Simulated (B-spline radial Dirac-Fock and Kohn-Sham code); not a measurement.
**Magnetic form factor of the 4d shell of Pu⁵⁴⁺**

System: the Pu⁵⁴⁺ ion in the configuration [Kr] 4d4.

The run's input, task.json:

```json
{"items": [{
  "Z": 94,
  "q": 54,
  "cfg": [[1, 0, 2], [2, 0, 2], [2, 1, 6], [3, 0, 2], [3, 1, 6], [3, 2, 10], [4, 0, 2], [4, 1, 6], [4, 2, 4]],
  "A": 244,
  "rrms": 5.8948,
  "do": ["scatter"],
  "s": [0.0, 0.05, 0.1, 0.15, 0.2, 0.25, 0.3, 0.35, 0.4, 0.45, 0.5, 0.6, 0.7, 0.8, 0.9, 1.0, 1.1, 1.2, 1.4, 1.6, 1.8, 2.0, 2.5, 3.0, 3.5, 4.0, 5.0, 6.0],
  "pz": [0, 0.1, 0.14, 0.2, 0.29, 0.42, 0.6, 0.85, 1.2, 1.7, 2.5, 3.6, 5.1, 7.3, 10.0, 15.0, 21.0, 30.0, 44.0, 62.0, 89.0],
  "hv_scatter": [2000, 8047.8, 10000, 17479.3, 20000, 50000, 100000, 500000]
}]}
```

Run with: `python xray_run.py task.json out`

Method: relativistic Hartree-Fock (Dirac-Fock) wave functions, averaged over the configuration. Computed with a radial B-spline solver. ⟨j_K⟩ is the integral of the 4d radial density with the spherical Bessel function j_K(4πsr), s = sin θ/λ.

```
s (Å⁻¹)    ⟨j0⟩    ⟨j2⟩    ⟨j4⟩
      0  1.0000  0.0000  0.0000
   0.05  0.9981  0.0008  0.0000
    0.1  0.9925  0.0030  0.0000
   0.15  0.9832  0.0067  0.0000
    0.2  0.9703  0.0118  0.0000
   0.25  0.9539  0.0183  0.0001
    0.3  0.9342  0.0260  0.0002
   0.35  0.9114  0.0348  0.0005
    0.4  0.8856  0.0447  0.0008
   0.45  0.8572  0.0555  0.0012
    0.5  0.8264  0.0670  0.0018
    0.6  0.7588  0.0916  0.0035
    0.7  0.6849  0.1173  0.0063
    0.8  0.6074  0.1428  0.0101
    0.9  0.5287  0.1669  0.0151
      1  0.4509  0.1885  0.0214
    1.1  0.3762  0.2067  0.0290
    1.2  0.3062  0.2208  0.0376
    1.4  0.1854  0.2354  0.0575
    1.6  0.0950  0.2317  0.0787
```

Radial moments of the shell: ⟨r²⟩ = 0.1022, ⟨r⁴⟩ = 0.01522, ⟨r⁶⟩ = 0.002958 in powers of bohr.
